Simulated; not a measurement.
All-electron atom: neutral nitrogen in 1s1 2s2 2p3 3s1 (not the ground configuration).

Method: Dirac Kohn-Sham, B86b exchange with PBE correlation, spin-unpolarised, spherical densities, finite nucleus; open shells fill j = l - 1/2 first; Fermi nuclear charge, rms radius 2.5582 fm; computed with a radial shooting solver on a logarithmic mesh with Libxc functionals.

Energy parts (eV):
| part | energy |
|---|---|
| total | -1066.683 |
| kinetic | 1063.635 |
| electron-nucleus | -2530.580 |
| Hartree | 533.099 |
| exchange-correlation | -132.836 |

Orbitals (lengths in bohr, moments of r in powers of bohr; r(max) is where P^2 peaks):
| orbital | occ. | eigenvalue (eV) | <r^4> | <1/r> | r(max) |
|---|---|---|---|---|---|
| 1s1/2 | 1 | -450.8135 | 0.01096 | 6.886 | 0.1439 |
| 2s1/2 | 2 | -30.4316 | 4.814 | 1.270 | 0.9096 |
| 2p1/2 | 2 | -18.9602 | 5.914 | 1.201 | 0.7866 |
| 2p3/2 | 1 | -18.9212 | 5.940 | 1.199 | 0.7875 |
| 3s1/2 | 1 | -2.3132 | 1449 | 0.2595 | 4.250 |
| 3p1/2 | 0 | -0.9920 | 4359 | 0.1980 | 5.297 |
| 3p3/2 | 0 | -0.9909 | 4368 | 0.1978 | 5.299 |

The highest occupied level is 3s1/2 at -2.313 eV. The electron density at the nucleus is 123.3 e/bohr^3.

Cost: the run behind this took 0.09 s on one thread (processor not recorded).
